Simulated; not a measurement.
Consider the substitution at a C–B bond: `CB(Cl)OC(C)=O` + `C[O][GaH][OH]` → `C[O][GaH][O]C` + `CC(=O)OBCl`.

Computed with an electronic-structure code on PBE0-D4/def2-TZVP structures; ΔE is electronic, products minus reactants. CCSD(T)/CBS is the MP2 limit (def2-TZVPP, def2-QZVPP) plus CCSD(T) − MP2 in def2-TZVPP, frozen cores. Functionals use def2-TZVPP. B3LYP here is the variant with VWN-RPA as its local correlation; programs differ in this. For Ga outer-core shells are correlated without core-valence functions, which leaves a few kJ/mol of doubt a bond. Scalar relativity is left out up to krypton. Each species was taken in one conformer, which may not be the lowest.

```tsv
level	ΔE (kJ/mol)
r2SCAN-D4	115.5
ωB97X-V	108.8
ωB97M-V	114.2
r2SCAN	114.9
B3LYP	102.9
MP2/def2-TZVPP	117.1
SCS-MP2/def2-TZVPP	108.2
MP2/def2-QZVPP	119.2
```

(1) What does CCSD(T)/CBS give? (Best estimate.)

Largest T1 diagnostic among the species: 0.015.

Answers

(1) The calculation gave: +114.1 kJ/mol. The listed levels differ from it by 1.4, -5.3, 0.1, 0.8, -11.2, 3.0, -5.9, 5.1 kJ/mol.

The D4 term adds +3.7 kJ/mol with B3LYP and +2.1 kJ/mol with PBE0; it sums over pairs of atoms, weighted by their polarisabilities, and B3LYP, whose exchange is more repulsive, gets the larger term. In def2-TZVPP, CCSD(T) changes the Hartree–Fock value by +13.5 kJ/mol (the triples alone add +1.0 kJ/mol) and MP2 changes it by +20.3 kJ/mol.

CCSD(T)/CBS has its own doubt, a few kJ/mol and more with outer-core shells, so smaller differences from it don't rank the levels.

Wall-clock times of runs on species here (9 to 13 atoms): PBE0-D4/def2-TZVPP single point (4 runs), 2.3 to 3.8 s each on 2 to 4 threads, plus one NVIDIA H100 GPU for one of the runs; PBE0-D4/def2-TZVP vibrational analysis (3 runs), 2.2 to 3.3 min each on 2 to 4 threads, plus one NVIDIA H100 GPU for one of the runs. They ran on various AMD EPYC, Arm Neoverse and Intel Xeon processors. The hosts and some GPUs were shared with other jobs. The program was a development build.
